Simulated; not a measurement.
Reactions of `OB(S)[SiH2]Cl`.

Program: an electronic-structure code. Geometries: PBE0-D4/def2-TZVP. ΔE: electronic, gas phase. CCSD(T)/CBS is the MP2 limit (def2-TZVPP, def2-QZVPP) plus CCSD(T) − MP2 in def2-TZVPP, frozen cores. This one scheme is used for every species. DFT in def2-TZVPP. def2 core potentials past Kr. For Ge, Sn outer-core shells are correlated without core-valence functions, which leaves a few kJ/mol of doubt a bond. Scalar relativity is left out up to krypton. Each species was taken in one conformer, which may not be the lowest.

```json
{"reaction": "`OB(S)[SiH2]Cl` + `NC([SiH3])S` → `OB(S)S` + `NC([SiH3])[SiH2]Cl`", "ωB97X-V (kJ/mol)": "-120", "MP2/CBS(def2) (kJ/mol)": "-128", "ωB97M-V (kJ/mol)": "-124", "CCSD(T)/CBS(def2) (kJ/mol)": "-121"}
{"reaction": "`OB(S)[SiH2]Cl` + `O[SiH](O)F` → `O[SiH](F)O[SiH2]Cl` + `OBS`", "ωB97X-V (kJ/mol)": "-141", "MP2/CBS(def2) (kJ/mol)": "-148", "ωB97M-V (kJ/mol)": "-144", "CCSD(T)/CBS(def2) (kJ/mol)": "-143"}
{"reaction": "`OB(S)[SiH2]Cl` + `F[SiH2]O[SiH2][SiH3]` → `OB(S)[SiH2][SiH3]` + `F[SiH2]O[SiH2]Cl`", "ωB97X-V (kJ/mol)": "-30", "MP2/CBS(def2) (kJ/mol)": "-34", "ωB97M-V (kJ/mol)": "-32", "CCSD(T)/CBS(def2) (kJ/mol)": "-33"}
{"reaction": "`OB(S)[SiH2]Cl` + `[CH3][GeH2][Cl]` → `[CH3][GeH2][SiH2]Cl` + `OB(S)Cl`", "ωB97X-V (kJ/mol)": "-36", "MP2/CBS(def2) (kJ/mol)": "-43", "ωB97M-V (kJ/mol)": "-40", "CCSD(T)/CBS(def2) (kJ/mol)": "-40"}
{"reaction": "`OB(S)[SiH2]Cl` + `CB(N)F` → `CB(O)S` + `NB(F)[SiH2]Cl`", "ωB97X-V (kJ/mol)": "-6", "MP2/CBS(def2) (kJ/mol)": "-4", "ωB97M-V (kJ/mol)": "-5", "CCSD(T)/CBS(def2) (kJ/mol)": "-5"}
{"reaction": "`OB(S)[SiH2]Cl` + diethyl ether → `CCB(O)S` + `CCO[SiH2]Cl`", "ωB97X-V (kJ/mol)": "-193", "MP2/CBS(def2) (kJ/mol)": "-212", "ωB97M-V (kJ/mol)": "-200", "CCSD(T)/CBS(def2) (kJ/mol)": "-201"}
{"reaction": "`OB(S)[SiH2]Cl` + `BOC(C)C` → `CC(C)O[SiH2]Cl` + `BB(O)S`", "ωB97X-V (kJ/mol)": "49", "MP2/CBS(def2) (kJ/mol)": "47", "ωB97M-V (kJ/mol)": "50", "CCSD(T)/CBS(def2) (kJ/mol)": "48"}
{"reaction": "`OB(S)[SiH2]Cl` + `[OH][SnH3]` → `Cl[SiH2][O][SnH3]` + `OBS`", "ωB97X-V (kJ/mol)": "-150", "MP2/CBS(def2) (kJ/mol)": "-160", "ωB97M-V (kJ/mol)": "-154", "CCSD(T)/CBS(def2) (kJ/mol)": "-154"}
{"reaction": "`OB(S)[SiH2]Cl` + `O=CO` → `O=COB(O)S` + `[SiH3]Cl`", "ωB97X-V (kJ/mol)": "-122", "MP2/CBS(def2) (kJ/mol)": "-124", "ωB97M-V (kJ/mol)": "-125", "CCSD(T)/CBS(def2) (kJ/mol)": "-123"}
{"reaction": "`OB(S)[SiH2]Cl` + `C=CN[SiH3]` → `C=CN([SiH3])[SiH2]Cl` + `OBS`", "ωB97X-V (kJ/mol)": "-72", "MP2/CBS(def2) (kJ/mol)": "-86", "ωB97M-V (kJ/mol)": "-78", "CCSD(T)/CBS(def2) (kJ/mol)": "-78"}
```

Largest T1 diagnostic: 0.016, for `O=CO`.

Wall times of runs on species here (5 to 15 atoms): PBE0-D4/def2-TZVPP single point (29 runs), 0.8 to 9.5 s each on 2 to 4 threads, plus one NVIDIA H100 GPU for 2 of the runs; wB97M-V/def2-TZVPP single point (29 runs), 2.9 to 22 s each on 2 to 4 threads, plus one NVIDIA H100 GPU for 2 of the runs; PBE0-D4/def2-TZVP relaxation (29 runs), 5.5 s to 2.9 min each on 2 to 4 threads, plus one NVIDIA H100 GPU for 3 of the runs; PBE0-D4/def2-TZVP vibrational analysis (18 runs), 13 s to 5.1 min each on 2 to 4 threads, plus one NVIDIA H100 GPU for one of the runs. They ran on various AMD EPYC, Arm Neoverse and Intel Xeon processors (where recorded). Some hosts and some GPUs were shared with other jobs. The program was a development build.
